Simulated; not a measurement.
Reaction (substitution at a C–S bond): `COCS[SiH3]` + `O=CO` → `COCOC=O` + `[SiH3]S`

Computed with an electronic-structure code on PBE0-D4/def2-TZVP structures; ΔE is electronic, products minus reactants. CCSD(T)/CBS adds triple-zeta CCSD(T) − MP2 to the extrapolated MP2 energy (def2 sets, frozen cores). This one scheme is used for every species. Functionals use def2-TZVPP. B3LYP here is the variant with VWN-RPA as its local correlation; programs differ in this. Each species was taken in one conformer, which may not be the lowest.

```json
{"level": "r2SCAN-D4", "ΔE (eV)": "0.17"}
{"level": "B3LYP-D4", "ΔE (eV)": "0.18"}
{"level": "ωB97M-V", "ΔE (eV)": "0.16"}
{"level": "r2SCAN", "ΔE (eV)": "0.16"}
{"level": "PBE0", "ΔE (eV)": "0.16"}
{"level": "MP2/def2-QZVPP", "ΔE (eV)": "0.24"}
{"level": "SCS-MP2/def2-QZVPP", "ΔE (eV)": "0.18"}
{"level": "HF/CBS(def2)", "ΔE (eV)": "-0.06"}
```

Question: What does CCSD(T)/CBS give? (Estimate.)

Answer: The calculation gave: +0.18 eV. The listed levels differ from it by -0.01, 0.00, -0.02, -0.02, -0.02, 0.06, 0.00, -0.24 eV.

Largest T1 diagnostic among the species: 0.016.

The D4 term adds +0.09 eV with B3LYP and +0.05 eV with PBE0; it sums over pairs of atoms, weighted by their polarisabilities, and B3LYP, whose exchange is more repulsive, gets the larger term. In def2-TZVPP, CCSD(T) changes the Hartree–Fock value by +0.19 eV (the triples alone add +0.03 eV) and MP2 changes it by +0.27 eV. From PBE to PBE0 (25 % exact exchange), in def2-TZVPP and without D4, ΔE moves by −0.04 eV.

CCSD(T)/CBS has its own doubt, a few kJ/mol and more with outer-core shells, so smaller differences from it don't rank the levels.

Wall times of runs on species here (5 to 13 atoms): PBE0-D4/def2-TZVPP single point (4 runs), 1.6 to 3.5 s each on 2 to 4 threads; B97M-V/def2-TZVPP single point (3 runs), 3.7 to 7.5 s each on 2 to 4 threads; MP2/def2-QZVPP single point (3 runs), 5.5 to 35 s each on 2 to 4 threads; CCSD(T)/def2-QZVPP single point, 8 min on 2 threads. They ran on AMD EPYC or AMD EPYC 7R43 (where recorded). Some hosts were shared with other jobs. The program was a development build.
